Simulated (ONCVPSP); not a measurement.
## Cutoff test, Pa (Z = 91), ONCV

| Item | Value |
| --- | --- |
| Element | Pa |
| Generator | ONCVPSP 4.0.1 |
| Type | optimised norm-conserving Vanderbilt (ONCV) |
| Functional | PBE |
| Relativity | fully relativistic |
| Frozen core | [Xe] 4f14 5d10 |
| Valence charge | 13 |
| Reference configuration | 5f2 6s2 6p6 6d1 7s2 |
| Partial waves | 6s+7s: rc 2.60 bohr, ncon 3, nbas 7, qcut 4.5 1/bohr, 3 projectors, debl 3.8 Ha; 6p: rc 2.80 bohr, ncon 4, nbas 9, qcut 4.2 1/bohr, 2 projectors, debl 3.7 Ha; 6d: rc 3.05 bohr, ncon 4, nbas 7, qcut 3.6 1/bohr, 2 projectors, debl 0.8 Ha; 5f: rc 1.60 bohr, ncon 4, nbas 8, qcut 12 1/bohr, 3 projectors, debl 0.8 Ha |
| Local potential | polynomial inside 1.45 bohr (lpopt 5, dvloc0 4 Ha) |
| Core correction | Teter function fitted to the true core (icmod 2), fcfact 0.25 |

Open shells are filled in proportion to 2j + 1.

Task: For each optimised wave give the share of its norm inside rc, the residual kinetic energy above qcut (Ha) and the cutoffs (Ha) for errors of 10, 1, 0.1 and 0.01 mHa per electron.

Result:

```csv
wave,norm inside rc,residual KE,10 mHa,1 mHa,0.1 mHa,0.01 mHa
6s,0.975,2.8e-06,3.0,6.4,8.1,9.4
7s,0.106,5.8e-06,2.2,6.4,8.3,9.7
s projector 3,0.110,6.3e-04,8.3,9.8,24.8,38.8
6p j=3/2,0.900,8.1e-06,3.1,4.0,6.4,9.2
p projector 2 j=3/2,0.183,5.7e-04,6.6,8.8,25.5,44.7
6p j=1/2,0.958,4.2e-07,4.3,5.6,6.7,7.6
p projector 2 j=1/2,0.192,2.2e-04,5.6,7.8,10.0,42.3
6d j=5/2,0.477,2.8e-06,3.0,4.2,5.2,6.1
d projector 2 j=5/2,0.129,1.5e-05,3.4,4.6,5.6,8.2
6d j=3/2,0.536,1.2e-05,3.3,4.6,5.6,7.3
d projector 2 j=3/2,0.126,2.8e-05,3.6,4.9,6.0,8.2
5f j=7/2,0.586,4.1e-07,37.2,46.2,53.6,59.6
f projector 2 j=7/2,0.119,9.7e-09,33.4,43.5,51.7,58.4
f projector 3 j=7/2,0.078,2.6e-08,34.3,44.7,53.0,60.0
5f j=5/2,0.613,1.2e-07,38.0,47.0,54.4,60.5
f projector 2 j=5/2,0.114,1.3e-08,33.9,44.0,52.2,58.9
f projector 3 j=5/2,0.076,3.1e-08,34.8,45.2,53.5,60.4
```

The occupied waves need 47 Ha and 54 Ha for 1 and 0.1 mHa. Note: no bound ghost flagged; GHOST(+) flagged for s at 103.1 eV, p3/2 at 113.9 eV. 1 of 4 tests not solved or not reliable.

Cost: the ONCVPSP run behind this took 10 s of wall time on one thread (processor not recorded).
